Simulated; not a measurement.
Values are calculated unless marked as measured or tabulated.
All-electron atom: K3+ in [Ne] 3s2 3p4 (the NIST ground configuration). Code: a radial shooting solver on a logarithmic mesh with Libxc functionals. Model: Dirac Kohn-Sham, PW91, spin-unpolarised, spherical densities, finite nucleus; open shells fill j = l - 1/2 first; Fermi nuclear charge, rms radius 3.4349 fm.

Unscreened Slater integrals over Kohn-Sham orbitals (eV). Large and small components are both included. Empty in this configuration: 3d3/2.

F0(3p3/2,3p3/2): 18.949
F2(3p3/2,3p3/2): 9.6112
F0(3p3/2,3p1/2): 18.993
G2(3p3/2,3p1/2): 9.6303
F0(3p3/2,3s1/2): 19.632
G1(3p3/2,3s1/2): 13.113
F0(3p3/2,2p3/2): 25.666
F2(3p3/2,2p3/2): 4.8751
G0(3p3/2,2p3/2): 1.9552
G2(3p3/2,2p3/2): 1.9974
F0(3p3/2,3d3/2): 17.244
F2(3p3/2,3d3/2): 8.3776
G1(3p3/2,3d3/2): 10.481
G3(3p3/2,3d3/2): 6.3722
F0(3p1/2,3p1/2): 19.038
F0(3p1/2,3s1/2): 19.681
G1(3p1/2,3s1/2): 13.150
F0(3p1/2,2p3/2): 25.777
G2(3p1/2,2p3/2): 1.9984
F0(3p1/2,3d3/2): 17.279
G1(3p1/2,3d3/2): 10.502
F0(3s1/2,3s1/2): 20.400
F0(3s1/2,2p3/2): 27.041
G1(3s1/2,2p3/2): 2.1858
F0(3s1/2,3d3/2): 17.796
G2(3s1/2,3d3/2): 8.0024
F0(2p3/2,2p3/2): 71.078
F2(2p3/2,2p3/2): 33.162
F0(2p3/2,3d3/2): 21.721
F2(2p3/2,3d3/2): 3.5527
G1(2p3/2,3d3/2): 2.3407
G3(2p3/2,3d3/2): 1.3201
F0(3d3/2,3d3/2): 15.931
F2(3d3/2,3d3/2): 7.6674

Run time: the run behind this needed 0.12 s of wall time on one thread (processor not recorded).
